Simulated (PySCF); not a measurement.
## 15N shieldings along a series

GIAO PBE0/pcSseg-1 on GFN2-xTB geometries (PySCF, gas phase, non-relativistic):

```tsv
SMILES	IAO charge (e) of N	σ(N) (ppm)
C[C@H]([SiH3])CC#N	-0.255	-32.0
N#CC[C@@H]([SiH3])[SiH2]Cl	-0.242	-39.1
C=C[SiH2][C@H](CCl)CC#N	-0.252	-31.9
N#CC[C@H](CCl)[SiH2]CCl	-0.249	-34.1
C#C[SiH2][C@H](CCl)CC#N	-0.246	-37.9
N#C[SiH2][C@@H]([SiH3])CCl	-0.195	-101.7
N#CC[C@@H]([SiH3])[SiH2]CCl	-0.244	-38.8
N#CC[C@@H]([SiH3])CCCl	-0.250	-36.9
N#CC[C@@H]([SiH3])CCl	-0.246	-38.2
N#CC[C@H]([SiH3])CF	-0.252	-31.9
```

Task: Fit σ(N) as a line in the IAO charge of N. How well does it hold?

Result: σ = -335.5 − 1206.2 x, with x in e; correlation -0.99, rms deviation 2.4 ppm, largest 4.5 ppm at `N#CC[C@@H]([SiH3])[SiH2]Cl`. A charge says how many electrons sit at the atom, not how easily they circulate, so such a line holds only within like compounds.

Task: A further member, `N#CC[C@@H](CCl)[SiH2][SiH3]`, has x = -0.243. What does the line predict, and what does the calculation give?

Result: The line gives -42.4 ppm; the calculation -39.4 ppm, a difference of 3.0 ppm, within the usual scatter of the fit.

Time and hardware: 11 timed runs behind this (PBE0/pcSseg-1 NMR shielding; inputs of 15 to 19 atoms) took 40 to 89 s of wall time each (median 67 s), on one thread of Arm Neoverse N1. The hosts were shared with other jobs.
